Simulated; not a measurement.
Results of a calculation; reference values are marked as such.
Species: the americium ion Am29+. Configuration: [Kr] 4d10 4f14 5s2 5p4.

Level of theory: Dirac Kohn-Sham, BLYP, spin-unpolarised, spherical densities, finite nucleus; open shells fill j = l - 1/2 first; Fermi nuclear charge, rms radius 5.9048 fm (a radial shooting solver on a logarithmic mesh with Libxc functionals).

Energy parts (Ry):
part                        energy
total                  -60285.9891
kinetic                 75211.0684
electron-nucleus      -152813.2234
Hartree                 18271.2203
exchange-correlation     -955.0544

Orbitals (lengths in bohr, moments of r in powers of bohr; r(90%) holds 90 % of the orbital's charge):
[
 {"orbital": "1s1/2", "occ.": "2", "eigenvalue (Ry)": "-9254.262", "<r^4>": "1.652e-07", "r(90%)": "0.0242", "<r>": "0.01302", "<r^2>": "0.0002391"},
 {"orbital": "2s1/2", "occ.": "2", "eigenvalue (Ry)": "-1798.440", "<r^4>": "0.00002201", "r(90%)": "0.0853", "<r>": "0.05378", "<r^2>": "0.003501"},
 {"orbital": "2p1/2", "occ.": "2", "eigenvalue (Ry)": "-1740.547", "<r^4>": "0.00001243", "r(90%)": "0.0736", "<r>": "0.04332", "<r^2>": "0.002390"},
 {"orbital": "2p3/2", "occ.": "4", "eigenvalue (Ry)": "-1410.019", "<r^4>": "0.00002479", "r(90%)": "0.0878", "<r>": "0.05396", "<r^2>": "0.003550"},
 {"orbital": "3s1/2", "occ.": "2", "eigenvalue (Ry)": "-502.0875", "<r^4>": "0.0007784", "r(90%)": "0.207", "<r>": "0.1401", "<r^2>": "0.02262"},
 {"orbital": "3p1/2", "occ.": "2", "eigenvalue (Ry)": "-475.2646", "<r^4>": "0.0006541", "r(90%)": "0.199", "<r>": "0.1312", "<r^2>": "0.02022"},
 {"orbital": "3p3/2", "occ.": "4", "eigenvalue (Ry)": "-398.2651", "<r^4>": "0.001079", "r(90%)": "0.225", "<r>": "0.1503", "<r^2>": "0.02627"},
 {"orbital": "3d3/2", "occ.": "4", "eigenvalue (Ry)": "-355.5325", "<r^4>": "0.0006755", "r(90%)": "0.201", "<r>": "0.1293", "<r^2>": "0.01960"},
 {"orbital": "3d5/2", "occ.": "6", "eigenvalue (Ry)": "-340.1614", "<r^4>": "0.0007782", "r(90%)": "0.208", "<r>": "0.1348", "<r^2>": "0.02120"},
 {"orbital": "4s1/2", "occ.": "2", "eigenvalue (Ry)": "-171.9766", "<r^4>": "0.01516", "r(90%)": "0.432", "<r>": "0.3020", "<r^2>": "0.1031"},
 {"orbital": "4p1/2", "occ.": "2", "eigenvalue (Ry)": "-159.6471", "<r^4>": "0.01519", "r(90%)": "0.434", "<r>": "0.2993", "<r^2>": "0.1020"},
 {"orbital": "4p3/2", "occ.": "4", "eigenvalue (Ry)": "-138.9055", "<r^4>": "0.02353", "r(90%)": "0.483", "<r>": "0.3353", "<r^2>": "0.1276"},
 {"orbital": "4d3/2", "occ.": "4", "eigenvalue (Ry)": "-119.2071", "<r^4>": "0.02366", "r(90%)": "0.486", "<r>": "0.3294", "<r^2>": "0.1248"},
 {"orbital": "4d5/2", "occ.": "6", "eigenvalue (Ry)": "-115.3822", "<r^4>": "0.02656", "r(90%)": "0.500", "<r>": "0.3397", "<r^2>": "0.1325"},
 {"orbital": "4f5/2", "occ.": "6", "eigenvalue (Ry)": "-89.50308", "<r^4>": "0.02458", "r(90%)": "0.494", "<r>": "0.3221", "<r^2>": "0.1202"},
 {"orbital": "4f7/2", "occ.": "8", "eigenvalue (Ry)": "-88.45249", "<r^4>": "0.02590", "r(90%)": "0.500", "<r>": "0.3269", "<r^2>": "0.1236"},
 {"orbital": "5s1/2", "occ.": "2", "eigenvalue (Ry)": "-78.40775", "<r^4>": "0.2011", "r(90%)": "0.820", "<r>": "0.5876", "<r^2>": "0.3848"},
 {"orbital": "5p1/2", "occ.": "2", "eigenvalue (Ry)": "-73.13861", "<r^4>": "0.2215", "r(90%)": "0.842", "<r>": "0.5996", "<r^2>": "0.4020"},
 {"orbital": "5p3/2", "occ.": "2", "eigenvalue (Ry)": "-66.79591", "<r^4>": "0.3121", "r(90%)": "0.916", "<r>": "0.6546", "<r^2>": "0.4787"},
 {"orbital": "5d3/2", "occ.": "0", "eigenvalue (Ry)": "-58.55172", "<r^4>": "0.3802", "r(90%)": "0.965", "<r>": "0.6823", "<r^2>": "0.5234"},
 {"orbital": "5d5/2", "occ.": "0", "eigenvalue (Ry)": "-57.39399", "<r^4>": "0.4132", "r(90%)": "0.985", "<r>": "0.6971", "<r^2>": "0.5462"},
 {"orbital": "6s1/2", "occ.": "0", "eigenvalue (Ry)": "-45.48733", "<r^4>": "1.586", "r(90%)": "1.37", "<r>": "0.9936", "<r^2>": "1.097"}
]

The highest occupied level is 5p3/2 at -908.80 eV. Summed over all electrons, <r^2> = 6.879 bohr^2, which gives a Langevin (diamagnetic) susceptibility term of -5.45 x 10^-6 cm^3/mol. The density falls to 0.001 e/bohr^3 at r = 1.42 bohr. The electron density at the nucleus is 7.887e+06 e/bohr^3.

Timing: the calculation behind this took 0.16 s of wall time on one thread (processor not recorded).
